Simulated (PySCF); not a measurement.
The numbers are results of PBE-D3(BJ)/def2-TZVPD // PBE0-D3(BJ)/def2-TZVPD run with PySCF, not measurements. Gas-phase values, no solvent. In both anions the highest occupied level lies above zero: at this level of theory its electron is formally unbound and held in by the finite basis, so the orbital energies depend on the basis and are not detachment energies.

Reference species (SMILES): `[BH2-]` (near-degenerate triplet) (charge -1, multiplicity 3).

| Item | Result |
|---|---|
| highest occupied spin orbital | 2.80 eV |

Changed species: `[BH-][AlH2]` (near-degenerate triplet) (X = AlH2, multiplicity 3; the reference has X = H, multiplicity 3).

### Question
What does the change do to the highest occupied spin orbital?

### Answer
the highest occupied spin orbital falls by about 1.5 eV, to 1.31 eV.
